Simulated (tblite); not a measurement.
Method: GFN2-xTB as coded in tblite; computed harmonic values from a numerical Hessian at the method's own geometry, unscaled. Errors from tens to a few hundred cm⁻¹ against measured bands are possible. One conformer each. Open shells enter through the occupations alone, without spin polarisation, and single modes of such species can be off by tens of per cent. Thermal functions are those of the rigid rotor and harmonic oscillator, without mixing of conformers.

Task: Order these by their zero-point energy, highest first (kJ/mol).
A. `O=c1ccc[c]c(F)c1Cl` [radical]
B. `CCC1=C2C=C(C)[Se]C2=CC=C1`
C. `[CH+]=[C]c1cccs1` [radical]
D. `C/C=C1/C=CC(C(C)=O)=C1`
E. `[CH2+][C](Cl)CCl` [radical]
F. `[O-][CH]CCC(F)=C=S` [radical]

Result: B (504.5), D (418.9), F (223.0), A (196.7), C (189.5), E (150.7).

| SMILES | atoms | mass (u) | symmetry number | modes under 300 cm⁻¹ | ZPE (kJ/mol) | S translation (J/(mol K)) | S rotation | S vibration | S spin | S | Cp |
| --- | --- | --- | --- | --- | --- | --- | --- | --- | --- | --- | --- |
| CCc1cccc2[se]c(C)cc12 | 24 | 224.01 | 1 | 9 | 504.5 | 168.0 | 127.2 | 96.6 | 0.0 | 391.8 | 144.2 |
| C/C=C1/C=CC(C(C)=O)=C1 | 20 | 134.07 | 1 | 8 | 418.9 | 161.6 | 119.6 | 81.9 | 0.0 | 363.2 | 121.6 |
| [O-][CH]CCC(F)=C=S | 13 | 132.00 | 1 | 7 | 223.0 | 161.5 | 119.8 | 79.7 | 5.8 | 366.7 | 106.4 |
| O=c1ccc[c]c(F)c1Cl | 13 | 156.99 | 1 | 5 | 196.7 | 163.6 | 119.9 | 57.1 | 5.8 | 346.4 | 107.0 |
| [CH+]=[C]c1cccs1 | 11 | 108.00 | 1 | 2 | 189.5 | 159.0 | 110.6 | 29.3 | 5.8 | 304.6 | 79.4 |
| [CH2+][C](Cl)CCl | 9 | 109.97 | 1 | 3 | 150.7 | 159.2 | 109.7 | 35.6 | 5.8 | 310.2 | 71.9 |

Entropies and Cp are for 200 K and 1 bar.

Timing: 6 timed runs behind this (GFN2-xTB harmonic vibrations; inputs of 9 to 24 atoms) took 0.29 to 0.87 s of wall time each (median 0.41 s), on 1 to 2 threads of various AMD EPYC, Arm Neoverse and Intel Xeon processors. The hosts were shared with other jobs, which can slow a run.
